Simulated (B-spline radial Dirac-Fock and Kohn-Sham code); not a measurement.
# Relativistic shifts of the levels of Mc

System: the Mc atom, configuration 1s2 2s2 2p6 3s2 3p6 3d10 4s2 4p6 4d10 4f14 5s2 5p6 5d10 5f14 6s2 6p6 6d10 7s2 7p3 (predicted ground configuration).

Both columns are ΔSCF binding energies of the configuration average from a radial B-spline solver: non-relativistic Hartree-Fock with a point nucleus, and Dirac-Fock with a finite nucleus and the Coulomb interaction alone, averaged over the two j levels with weights 2j+1.

| shell | Hartree-Fock (eV) | Dirac-Fock (eV) | shift (eV) | shift (%) |
| --- | --- | --- | --- | --- |
| 1s | 160436.6 | 206879.1 | +46442.43 | +28.95 |
| 2s | 29310.6 | 42793.7 | +13483.10 | +46.00 |
| 2p | 28531.2 | 33300.8 | +4769.66 | +16.72 |
| 3s | 8054.8 | 11631.6 | +3576.78 | +44.41 |
| 3p | 7656.4 | 9045.9 | +1389.45 | +18.15 |
| 3d | 6919.2 | 6882.6 | -36.55 | -0.53 |
| 4s | 2358.5 | 3418.9 | +1060.37 | +44.96 |
| 4p | 2159.2 | 2561.1 | +401.84 | +18.61 |
| 4d | 1787.1 | 1769.9 | -17.23 | -0.96 |
| 4f | 1262.0 | 1154.2 | -107.77 | -8.54 |
| 5s | 625.5 | 932.1 | +306.64 | +49.02 |
| 5p | 535.2 | 639.7 | +104.56 | +19.54 |
| 5d | 370.2 | 354.0 | -16.29 | -4.40 |
| 5f | 153.1 | 119.2 | -33.94 | -22.16 |
| 6s | 122.3 | 192.1 | +69.72 | +56.99 |
| 6d | 33.77 | 25.64 | -8.12 | -24.06 |
| 7s | 13.04 | 22.18 | +9.14 | +70.10 |
| 7p | 6.93 | 7.50 | +0.57 | +8.30 |

Relativity binds 1s, 2s, 2p, 3s, 3p, 4s, 4p, 5s, 5p, 6s, 7s, 7p more strongly, among those listed most of all 7s in relative terms, and 3d, 4d, 4f, 5d, 5f, 6d more weakly, because the contracted s and p shells screen the nucleus better.

Values without a named source are computed, but for edge energies of neutral atoms, which are taken from tables.
